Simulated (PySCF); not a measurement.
One of the candidates below gave these computed data.

All candidates are C6H11ClOSi2.

| technique | computed result |
| --- | --- |
| Rotational structure | rotational constants A, B, C: 1.050, 0.619, 0.471 GHz [GFN2-xTB] |
| 1H NMR | chemical shifts (computed TMS as zero) by class: 5.23 (2 H), 2.03 (1 H), 1.67 (2 H), 1.60 (2 H), 1.09 (2 H), 0.74 (2 H) ppm [GIAO PBE0/pcSseg-1] |
| Dipole | 2.22 D [PBE0/pcSseg-1] |
| NMR, other nuclei | isotropic shieldings of nuclei other than C and H, by class: 266 (1 O), 323 (1 Si), 404 (1 Si), 898 (1 Cl) ppm [GIAO PBE0/pcSseg-1] |
| 13C NMR | chemical shifts (computed TMS as zero) by class: 103.3 (1 C), 89.6 (1 C), 29.3 (2 C), 19.5 (2 C) ppm [GIAO PBE0/pcSseg-1] |

Gas-phase values; electronic properties from PySCF, density fitting. Levels stand in brackets. One conformer (not necessarily the lowest) at the GFN2-xTB geometry, without solvent, vibrations or thermal averaging. Each NMR value is the plain mean over a class of atoms that symmetry, rotation or inversion makes alike.

Problem. Which candidate is it?
A. `C[SiH2]C#C[Si@@H]1OCC[C@@H]1Cl`
B. `C#C[SiH2]O[Si]1(Cl)CCCC1`
C. `C[Si@H]([SiH2]CCl)c1ccco1`

Solution. B. It is `C#C[SiH2]O[Si]1(Cl)CCCC1`. Numbering: `[CH:1]#[C:2][SiH2:3][O:4][Si:5]1([Cl:6])[CH2:7][CH2:8][CH2:9][CH2:10]1`. Its formula, C6H11ClOSi2, gives 3 degrees of unsaturation: 1 ring and 2 π bonds in the structure found. 6 carbons fall into 4 classes; from least to most shielded: terminal alkyne carbon [C1] (103.3 ppm), alkyne carbon [C2] (89.6 ppm), ring CH2 carbon [C8/C9] (29.3 ppm, 2 C), ring sp3 carbon bound to silicon [C7/C10] (19.5 ppm, 2 C). Hydrogen classes from least to most shielded: 2 H on an oxygen-bound silicon, Si3 (5.23 ppm), 1 H on a terminal alkyne carbon, C1 (2.03 ppm), 2 H on 2 ring CH2 carbons, C8/C9 (1.67 ppm, a mean of values up to 0.6 ppm apart in this geometry), 2 H on 2 ring CH2 carbons, C8/C9 (1.60 ppm, a mean of values up to 0.9 ppm apart in this geometry), 2 H on 2 like atoms (sp3 carbon bound to silicon), C7/C10 (1.09 ppm, a mean of values up to 0.7 ppm apart in this geometry), 2 H on 2 like atoms (sp3 carbon bound to silicon), C7/C10 (0.74 ppm). The other shieldings belong to: 266 ppm, siloxane oxygen [O4]; 323 ppm, chlorine-bound silicon [Si5]; 404 ppm, oxygen-bound silicon [Si3]; 898 ppm, silicon-bound chlorine [Cl6]. The optimised geometry has point group C1 and is an asymmetric top.

The others, at the same levels:
- `C[SiH2]C#C[Si@@H]1OCC[C@@H]1Cl` fails: it has 6 carbon classes against 4; its computed 13C shifts are 120.3 (1 C), 114.7 (1 C), 69.3 (1 C), 48.6 (1 C), 42.1 (1 C), -4.8 (1 C) ppm, 1H shifts are 5.07 (1 H), 4.50 (1 H), 4.44 (1 H), 4.40 (1 H), 4.30 (1 H), 3.50 (1 H), 2.03 (1 H), 2.01 (1 H), 0.36 (3 H) ppm and rotational constant A is 1.536 GHz (against 1.050 GHz).
- `C[Si@H]([SiH2]CCl)c1ccco1` fails: it has 6 carbon classes against 4; its computed 13C shifts are 158.5 (1 C), 153.4 (1 C), 128.7 (1 C), 117.1 (1 C), 31.1 (1 C), -2.7 (1 C) ppm, 1H shifts are 7.87 (1 H), 7.07 (1 H), 6.66 (1 H), 4.85 (1 H), 4.31 (1 H), 4.05 (1 H), 3.18 (1 H), 2.96 (1 H), 0.35 (3 H) ppm and rotational constant A is 0.960 GHz (against 1.050 GHz).

Each candidate is one conformer, not necessarily the lowest. The conformers computed, where there is a choice (atom-mapped SMILES and torsion angles):
- `[CH3:1][Si@H:2]([SiH2:3][CH2:4][Cl:5])[c:6]1[cH:7][cH:8][cH:9][o:10]1`: C1–Si2–Si3–C4 167°, Si2–Si3–C4–Cl5 57°, C1–Si2–C6–C7 -111°

The conformers of `C#C[SiH2]O[Si]1(Cl)CCCC1` and `C[SiH2]C#C[Si@@H]1OCC[C@@H]1Cl` aren't listed.

Time and hardware: 3 timed runs behind this (PBE0/pcSseg-1 NMR shielding; inputs of 21 atoms) needed 61 s to 1.8 min of wall time each, on one thread of various Arm Neoverse and Intel Xeon processors. The hosts were shared with other jobs.
